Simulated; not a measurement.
Reaction (substitution at a C–In bond): `F[CH2][InH][I]` + NH₃ → `NCF` + `[InH2][I]`

Gas-phase electronic energies from the program, PBE0-D4/def2-TZVP geometries. CCSD(T)/CBS is the MP2 limit (def2-TZVPP, def2-QZVPP) plus CCSD(T) − MP2 in def2-TZVPP, frozen cores. This one scheme is used for every species. Functionals use def2-TZVPP. B3LYP here is the variant with VWN-RPA as its local correlation; programs differ in this. HSE06 is defined as in plane-wave codes. Elements past krypton have def2 core potentials. For I, In outer-core shells are correlated without core-valence functions, which leaves a few kJ/mol of doubt a bond. Each species was taken in one conformer, which may not be the lowest.

```csv
level,ΔE (kJ/mol),difference from CCSD(T)/CBS
LDA (SPW92),-18.3,-19.0
PBE-D4,-4.3,-5.0
revPBE-D4,-4.4,-5.1
BLYP-D4,-1.2,-1.9
r2SCAN-D4,-7.2,-7.9
PBE0-D4,-8.9,-9.6
B3LYP-D4,-5.6,-6.3
r2SCANh-D4,-8.6,-9.3
r2SCAN0-D4,-10.9,-11.6
HSE06-D4,-8.5,-9.2
BHLYP-D4,-11.0,-11.7
CAM-B3LYP-D4,-12.7,-13.4
ωB97M-V,-8.6,-9.3
B2PLYP,-6.3,-7.0
PBE-QIDH,-9.6,-10.3
revPBE,-2.8,-3.5
r2SCAN,-7.7,-8.4
PBE0,-10.7,-11.4
B3LYP,-8.6,-9.3
r2SCANh,-9.3,-10.0
r2SCAN0,-11.7,-12.4
HSE06,-10.4,-11.1
BHLYP,-15.2,-15.9
CAM-B3LYP,-14.9,-15.6
LC-ωPBE,-14.4,-15.1
RPA@PBE/def2-TZVPP,-3.9,-4.6
HF/def2-SVP,-41.8,-42.5
MP2/def2-SVP,-26.2,-26.9
CCSD/def2-SVP,-29.4,-30.1
CCSD(T)/def2-SVP,-28.5,-29.2
HF/def2-TZVPP,-24.0,-24.7
MP2/def2-TZVPP,0.2,-0.5
SCS-MP2/def2-TZVPP,-3.3,-4.0
CCSD/def2-TZVPP,-6.2,-6.9
CCSD(T)/def2-TZVPP,-4.0,-4.7
HF/def2-QZVPP,-23.2,-23.9
MP2/def2-QZVPP,3.2,2.5
HF/CBS(def2),-23.1,-23.8
MP2/CBS(def2),4.9,4.2
CCSD/CBS(def2),-1.5,-2.2
CCSD(T)/CBS,0.7,0
```

Largest T1 diagnostic among the species: 0.012.

At CCSD(T), def2-SVP lies −29.2 kJ/mol from the extrapolated value and def2-TZVPP −4.7 kJ/mol. In def2-TZVPP, CCSD(T) changes the Hartree–Fock value by +20.0 kJ/mol (the triples alone add +2.2 kJ/mol) and MP2 changes it by +24.2 kJ/mol. From BLYP to BHLYP (50 % exact exchange), in def2-TZVPP and without D4, ΔE moves by −11.4 kJ/mol.

CCSD(T)/CBS has its own doubt, a few kJ/mol and more with outer-core shells, so smaller differences from it don't rank the levels.

Wall-clock times of runs on species here (4 to 7 atoms): revPBE-D4/def2-TZVPP single point (4 runs), 0.56 to 2.6 s each; PBE-D4/def2-TZVPP single point (4 runs), 1.1 to 3.1 s each; HSE06-D4/def2-TZVPP single point, 1.7 s; r2SCANh-D4/def2-TZVPP single point (4 runs), 1.2 to 7 s each; MP2/def2-QZVPP single point (3 runs), 5.5 to 19 s each; PBE0-D4/def2-TZVP vibrational analysis (4 runs), 7.5 s to 2.6 min each. They ran on 2 threads of AMD EPYC 7R13 or Arm Neoverse V2 (where recorded). Some hosts were shared with other jobs. The program was a development build.
